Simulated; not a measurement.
Spin-orbit splitting of the highest occupied p, d or f shell (eV) across the periodic table, neutral atoms in their NIST ground configurations, period by period with the f blocks last; some elements are not shown. Calculated with a radial shooting solver on a logarithmic mesh with Libxc functionals: Dirac Kohn-Sham, LDA (Slater exchange, Perdew-Wang correlation), spin-unpolarised, spherical densities, finite nucleus; open shells are shared between the two j in proportion to 2j + 1; Fermi nuclear charge, rms radius of each element as measured or else 0.836 A^(1/3) + 0.57 fm.

B 0.00332(2p)  C 0.00888(2p)  N 0.0193(2p)  O 0.0368(2p)  F 0.0640(2p)  Ne 0.104(2p)
Mg 0.289(2p)  Al 0.0170(3p)  Si 0.0327(3p)  P 0.0552(3p)  S 0.0861(3p)  Cl 0.127(3p)  Ar 0.179(3p)
K 0.271(3p)  Ca 0.389(3p)  Sc 0.0307(3d)  Ti 0.0467(3d)  V 0.0663(3d)  Cr 0.0780(3d)  Mn 0.119(3d)  Fe 0.153(3d)  Co 0.193(3d)  Ni 0.241(3d)  Cu 0.271(3d)  Zn 0.358(3d)  Ga 0.122(4p)  Ge 0.194(4p)  As 0.282(4p)  Se 0.387(4p)  Br 0.510(4p)  Kr 0.653(4p)
Rb 0.898(4p)  Sr 1.18(4p)  Zr 0.130(4d)  Nb 0.156(4d)  Mo 0.205(4d)  Tc 0.288(4d)  Ru 0.324(4d)  Rh 0.395(4d)  Pd 0.439(4d)  Ag 0.562(4d)  Cd 0.702(4d)  In 0.318(5p)  Sn 0.465(5p)  Sb 0.632(5p)  Te 0.821(5p)  I 1.03(5p)  Xe 1.27(5p)
Cs 1.67(5p)  Ba 2.12(5p)  Lu 0.326(5d)  Hf 0.456(5d)  Ta 0.591(5d)  W 0.736(5d)  Re 0.891(5d)  Os 1.06(5d)  Ir 1.23(5d)  Pt 1.34(5d)  Au 1.54(5d)  Hg 1.85(5d)  Tl 1.08(6p)  Pb 1.51(6p)  Bi 1.97(6p)  Po 2.47(6p)  At 3.02(6p)  Rn 3.62(6p)
Fr 4.62(6p)  Ra 5.70(6p)  Lr 1.12(7p)  Rf 0.895(6d)  Db 1.14(6d)  Sg 1.40(6d)  Bh 1.66(6d)  Hs 1.94(6d)
La 0.189(5d)  Ce 0.204(5d)  Pr 0.342(4f)  Nd 0.405(4f)  Pm 0.471(4f)  Sm 0.542(4f)  Eu 0.618(4f)  Gd 0.271(5d)  Tb 0.787(4f)  Dy 0.880(4f)  Ho 0.979(4f)  Er 1.09(4f)  Tm 1.20(4f)  Yb 1.32(4f)
Ac 0.383(6d)  Th 0.525(6d)  Pa 0.468(6d)  U 0.497(6d)  Np 0.523(6d)  Pu 1.01(5f)  Am 1.16(5f)  Cm 0.582(6d)  Bk 1.46(5f)  Cf 1.62(5f)  Es 1.79(5f)  Fm 1.96(5f)  Md 2.15(5f)  No 2.34(5f)

Timing: 102 timed runs behind this needed 0.03 to 0.22 s of wall time each (median 0.11 s), on one thread (processor not recorded).
